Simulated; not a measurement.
`N[Si](O)(S)[SeH]` + `COCC=N` → `N=C[Si](N)(O)S` + `COC[SeH]`  (formal exchange of groups at the Si–Se bond)

Computed with an electronic-structure code on PBE0-D4/def2-TZVP structures; ΔE is electronic, products minus reactants. CCSD(T)/CBS is the MP2 limit (def2-TZVPP, def2-QZVPP) plus CCSD(T) − MP2 in def2-TZVPP, frozen cores. DFT in def2-TZVPP. B3LYP here is the variant with VWN-RPA as its local correlation; programs differ in this. For Se outer-core shells are correlated without core-valence functions, which leaves a few kJ/mol of doubt a bond. Scalar relativity is left out up to krypton. Each species was taken in one conformer, which may not be the lowest.

`N[Si](O)(S)[SeH]`:

Z-matrix (Å, degrees):
```
Si
O 1 1.639
S 1 2.129 2 114.9
N 1 1.693 2 103.0 3 120.9
Se 1 2.292 2 110.4 3 -112.5
H 2 0.959 1 115.2 3 78.6
H 3 1.345 1 92.9 2 51.2
H 4 1.006 1 120.7 2 33.2
H 4 1.005 1 121.5 2 -172.1
H 5 1.469 1 91.7 2 -75.7
```

`COCC=N`:

```xyz
12

C     0.324    1.166   -1.172
O     0.850    0.996    0.121
C     0.621   -0.287    0.634
C    -0.828   -0.536    0.958
N    -1.485   -1.597    0.768
H     0.561    2.182   -1.485
H    -0.765    1.032   -1.194
H     0.775    0.458   -1.880
H     0.988   -1.067   -0.053
H     1.202   -0.353    1.560
H    -1.341    0.309    1.429
H    -0.902   -2.305    0.314
```

`N=C[Si](N)(O)S`:

Z-matrix (Å, degrees):
```
Si
C 1 1.890
O 1 1.636 2 102.4
N 1 1.699 2 108.9 3 127.1
S 1 2.130 2 112.8 3 -118.6
N 2 1.272 1 115.6 3 -0.5
H 2 1.099 1 122.2 3 178.3
H 3 0.970 1 109.3 2 0.4
H 4 1.007 1 120.1 2 161.5
H 4 1.008 1 121.1 2 -50.6
H 5 1.343 1 93.1 2 89.8
H 6 1.021 2 112.9 1 178.9
```

`COC[SeH]`:

Z-matrix (Å, degrees):
```
C
O 1 1.405
H 1 1.096 2 111.0
H 1 1.089 2 107.1 3 119.2
H 1 1.099 2 111.1 3 -121.6
C 2 1.379 1 114.1 3 64.8
Se 6 1.981 2 115.7 1 -70.8
H 6 1.095 2 112.5 1 52.0
H 6 1.089 2 107.5 1 173.0
H 7 1.468 6 95.9 2 92.0
```

| level | ΔE (kcal/mol) |
| --- | --- |
| r2SCAN-D4 | 19.1 |
| B3LYP-D4 | 18.1 |
| ωB97X-V | 19.2 |
| B2PLYP | 18.3 |
| PBE | 17.8 |
| HF/def2-TZVPP | 21.6 |
| CCSD/def2-TZVPP | 18.7 |
| CCSD/CBS(def2) | 19.8 |

Question: What does CCSD(T)/CBS give? (Best estimate.)

Answer: The calculation gave: +19.1 kcal/mol. The listed levels differ from it by 0.0, -1.0, 0.1, -0.8, -1.3, 2.5, -0.4, 0.7 kcal/mol.

Largest T1 diagnostic among the species: 0.012.

In def2-TZVPP, CCSD(T) changes the Hartree–Fock value by −3.5 kcal/mol (the triples alone add −0.6 kcal/mol) and MP2 changes it by −2.5 kcal/mol. From PBE to PBE0 (25 % exact exchange), in def2-TZVPP and without D4, ΔE moves by +1.7 kcal/mol.

CCSD(T)/CBS has its own doubt, a few kJ/mol and more with outer-core shells, so smaller differences from it don't rank the levels.

Wall-clock times of runs on species here (10 to 12 atoms): PBE0-D4/def2-TZVPP single point (4 runs), 1.9 to 3.9 s each on 2 to 4 threads, plus one NVIDIA H100 GPU for one of the runs; r2SCAN-D4/def2-TZVPP single point (4 runs), 3.5 to 4.4 s each on 2 to 4 threads, plus one NVIDIA H100 GPU for one of the runs; wB97X-V/def2-TZVPP single point (4 runs), 5.5 to 7 s each on 2 to 4 threads, plus one NVIDIA H100 GPU for one of the runs; MP2/def2-QZVPP single point (4 runs), 4.8 to 24 s each on 2 to 4 threads, plus one NVIDIA H100 GPU for one of the runs; CCSD(T)/def2-TZVPP single point (4 runs), 7 s to 2.8 min each on 2 to 4 threads, plus one NVIDIA H100 GPU for one of the runs; PBE0-D4/def2-TZVP vibrational analysis, 2.4 min on 4 threads. They ran on various AMD EPYC, Arm Neoverse and Intel Xeon processors. The hosts and some GPUs were shared with other jobs. The program was a development build.
